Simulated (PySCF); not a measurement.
## Fr: excitation energy

Fr [Rn] 7s1 (2S) → Fr [Rn] 7p1 (2P), as a difference of total energies. Calculation: PySCF 2.14, in aug-cc-pVTZ-X2C (10s9p7d4f, 100 functions); the spin-free X2C one-electron Hamiltonian (Gaussian nucleus). The calculations carry no spin-orbit coupling.

```json
{"method": "UHF", "excitation energy (eV)": "1.342"}
{"method": "r2SCANh", "excitation energy (eV)": "1.415"}
{"method": "revPBE", "excitation energy (eV)": "1.358"}
```

For comparison: 1.657 eV (measured; NIST levels, between the centres of gravity of the two terms).
